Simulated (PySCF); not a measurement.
Species: cis-NiI2(CO)2, C₂I₂NiO₂ (triplet state).
SMILES: `[O+]#[C-]->[Ni]([I])([I])<-[C-]#[O+]`

Computed, not measured: PySCF 2.14.0, PBE0-D3(BJ)/def2-SVP geometry optimisation, gas phase, def2 core potentials past Kr.

Take the most abundant isotopes and a rigid rotor. 

Task: What are A, B and C (cm⁻¹)?

Result: Ia = 521.68, Ib = 1650.64, Ic = 1662.76 u·Å²; 505379 MHz·u·Å²/I gives 968.8, 306.2 and 303.9 MHz, that is A = 0.03231, B = 0.01021, C = 0.01014 cm⁻¹.

Task: What kind of rotor is it?

Result: A near-prolate asymmetric top; Ray's κ = -0.993.

Task: What does the inertial defect say?

Result: Not planar: Δ = Ic − Ia − Ib = -509.56 u·Å². For a rigid frame Δ = −2 Σ m c², so Σ m c² = 254.78 u·Å² lies off the ab plane. The atom farthest from that plane is 2.50 Å away.

Task: Give the coordinates in the principal-axis frame, origin at the centre of mass.

Result: The sense of each axis is arbitrary; atoms in the order of the calculation.
| atom | mass (u) | a (Å) | b (Å) | c (Å) |
| --- | --- | --- | --- | --- |
| Ni1 | 57.935 | -0.003 | -0.343 | 0.000 |
| I2 | 126.904 | 2.342 | 0.493 | -0.002 |
| I3 | 126.904 | -2.348 | 0.486 | 0.000 |
| C4 | 12.000 | 0.007 | -1.534 | -1.525 |
| O5 | 15.995 | 0.018 | -2.124 | -2.484 |
| C6 | 12.000 | 0.016 | -1.522 | 1.537 |
| O7 | 15.995 | 0.029 | -2.108 | 2.498 |

Task: Where do the levels up to J = 5 lie, in cm⁻¹?

Result: Above 0(0,0):
J = 1: 1(0,1) 0.0204, 1(1,1) 0.0425, 1(1,0) 0.0425
J = 2: 2(0,2) 0.0611, 2(1,2) 0.0831, 2(1,1) 0.0833, 2(2,1) 0.1496, 2(2,0) 0.1496
J = 3: 3(0,3) 0.1221, 3(1,3) 0.1440, 3(1,2) 0.1445, 3(2,2) 0.2107, 3(2,1) 0.2107, 3(3,1) 0.3214, 3(3,0) 0.3214
J = 4: 4(0,4) 0.2035, 4(1,4) 0.2253, 4(1,3) 0.2260, 4(2,3) 0.2921, 4(2,2) 0.2921, 4(3,2) 0.4028, 4(3,1) 0.4028, 4(4,1) 0.5577, 4(4,0) 0.5577
J = 5: 5(0,5) 0.3053, 5(1,5) 0.3268, 5(1,4) 0.3280, 5(2,4) 0.3938, 5(2,3) 0.3938, 5(3,3) 0.5045, 5(3,2) 0.5045, 5(4,2) 0.6595, 5(4,1) 0.6595, 5(5,1) 0.8587, 5(5,0) 0.8587

Task: Which lines would a microwave search look for?

Result: The dipole components are |μa| = 0.00 D, |μb| = 3.53 D, |μc| = 0.00 D; the symmetry axis of this C2v structure is b, so μa and μc vanish by symmetry and there are no a-type or c-type lines. Some lines, for components of 0.1 D or more:

```tsv
type	branch	J(Ka,Kc)	MHz	lower level (cm⁻¹)
b	R	2(0,2) ← 1(1,1)	558	0.042
b	Q	1(1,0) ← 1(0,1)	665	0.020
b	Q	2(1,1) ← 2(0,2)	667	0.061
b	R	1(1,1) ← 0(0,0)	1273	0.000
b	R	2(1,2) ← 1(0,1)	1881	0.020
b	Q	2(2,0) ← 2(1,1)	1988	0.083
b	Q	2(2,1) ← 2(1,2)	1994	0.083
b	R	2(2,1) ← 1(1,0)	3210	0.043
b	R	2(2,0) ← 1(1,1)	3212	0.042
```

Task: Estimate the classical rotational partition function at 50 K, 200 K and 500 K.

Result: Point group C2v, symmetry number σ = 2; q = (√π/σ)·√((kT/h)³/(ABC)), k/h = 20836.6 MHz/K: 99300 at 50 K, 794000 at 200 K, 3140000 at 500 K.

For this open shell read J as N, the rotation without spin; fine and hyperfine splittings come on top. No PBE0-D3(BJ)/def2-SVP frequencies stand behind this structure, so it isn't proved a minimum. ⟨S²⟩ = 2.013 (exact for a triplet: 2.00). No vibrational averaging or centrifugal distortion is included, and the geometry carries the error of its method. Quadrupole hyperfine structure (127I) is left out.

Cost: the PBE0-D3(BJ)/def2-SVP geometry optimisation behind this (7 atoms in its input) took 6.8 min of wall time on one thread of Arm Neoverse V1, with a peak memory of 0.68 GiB. The host was shared with other jobs, which can slow a run.
